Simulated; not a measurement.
Someone proposes this structure and relaxes it. BH3N (intended: SMILES B[NH]), torsions set: H3-B1-N2-H5 = 60 deg.

```xyz
5

B     -0.4158     0.1528     0.0984
N      0.8457    -0.1826     0.0639
H     -1.2857    -0.6421     0.0614
H     -0.7645     1.2862     0.1658
H      1.6203    -0.6144    -0.3893
```
Charge 0, spin multiplicity 2.

Task: Where does a relaxation with PBE0-D3(BJ)/def2-TZVP, unrestricted take it?

Result: After 10 energy evaluations the energy has fallen by 0.064 eV and the intended bonds are there. The end point (Cs): minimum. The set torsions now read 1°.

Final geometry:
```xyz
5

B     -0.4441     0.1833     0.0727
N      0.8277    -0.1530    -0.1144
H     -1.2803    -0.6916     0.0803
H     -0.7721     1.3299     0.2332
H      1.6689    -0.6688    -0.2716
```

At the end point <S²> = 0.76. Bonds are judged by distance (1.2 times the sum of covalent radii, 1.32 for bridging hydrogen, 1.5 where pieces are held stiffly; atoms across a flat four-ring of two O, N, S or halogen bridges, and doubly bridged s-block atoms, are not joined).
